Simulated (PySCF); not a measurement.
Correlation energy of Rn (radon, neutral)

[Xe] 4f14 5d10 6s2 6p5 7s1, high-spin 3P determinant (an excited configuration). Computed with PySCF 2.14 in aug-cc-pwCVTZ-DK3, with scalar relativity by spin-free X2C-1e. Frozen: [Xe] 4f14 5d10; 8 electrons correlated.

| level | correlation energy (mhartree) |
| --- | --- |
| CCSD | -141.34 |
| (T) | -5.18 |
| CCSD(T) | -146.52 |

Diagnostics: T1 = 0.011, D1 = 0.0368, largest double amplitude 0.053.

Spin-orbit coupling, absent here, splits the open shell strongly. The outer electron is Rydberg-like, and this basis confines it to a smaller radius and binds it less than a complete one would.

Cost of the coupled-cluster step: roughly 50 core-seconds, for 8 correlated electrons.

Iterations:

```
CC2 = 0
CCSD nocc = (np.int64(5), np.int64(3)), nmo = (86, 86)
frozen orbitals [[0, 1, 2, 3, 4, 5, 6, 7, 8, 9, 10, 11, 12, 13, 14, 15, 16, 17, 18, 19, 20, 21, 22, 23, 24, 25, 26, 27, 28, 29, 30, 31, 32, 33, 34, 35, 36, 37, 38], [0, 1, 2, 3, 4, 5, 6, 7, 8, 9, 10, 11, 12, 13, 14, 15, 16, 17, 18, 19, 20, 21, 22, 23, 24, 25, 26, 27, 28, 29, 30, 31, 32, 33, 34, 35, 36, 37, 38]]
max_cycle = 100
direct = 0
conv_tol = 1e-08
conv_tol_normt = 1e-06
diis_space = 8
diis_start_cycle = 0
Init t2, MP2 energy = -0.125761318735537
Init E_corr(UCCSD) = -0.125761318737867
cycle = 1  E_corr(UCCSD) = -0.137068911403558  dE = -0.0113075927  norm(t1,t2) = 0.0444622
cycle = 2  E_corr(UCCSD) = -0.139890410128773  dE = -0.00282149873  norm(t1,t2) = 0.0172349
cycle = 3  E_corr(UCCSD) = -0.141362617622011  dE = -0.00147220749  norm(t1,t2) = 0.00953315
cycle = 4  E_corr(UCCSD) = -0.141301855759091  dE = 6.07618629e-05  norm(t1,t2) = 0.00408319
cycle = 5  E_corr(UCCSD) = -0.141316456710838  dE = -1.46009517e-05  norm(t1,t2) = 0.00162281
cycle = 6  E_corr(UCCSD) = -0.14134347307288  dE = -2.7016362e-05  norm(t1,t2) = 0.000414784
cycle = 7  E_corr(UCCSD) = -0.141340234546881  dE = 3.238526e-06  norm(t1,t2) = 0.000165842
cycle = 8  E_corr(UCCSD) = -0.141340190969587  dE = 4.35772942e-08  norm(t1,t2) = 7.38145e-05
cycle = 9  E_corr(UCCSD) = -0.141340505036146  dE = -3.14066559e-07  norm(t1,t2) = 2.07748e-05
cycle = 10  E_corr(UCCSD) = -0.141340579213758  dE = -7.41776121e-08  norm(t1,t2) = 5.11183e-06
cycle = 11  E_corr(UCCSD) = -0.14134060252773  dE = -2.33139713e-08  norm(t1,t2) = 1.24767e-06
cycle = 12  E_corr(UCCSD) = -0.141340597262509  dE = 5.26522098e-09  norm(t1,t2) = 2.5281e-07
UCCSD converged
E(UCCSD) = -23553.04255170084  E_corr = -0.1413405972625087
UCCSD(T) correction = -0.00518362730265387
```
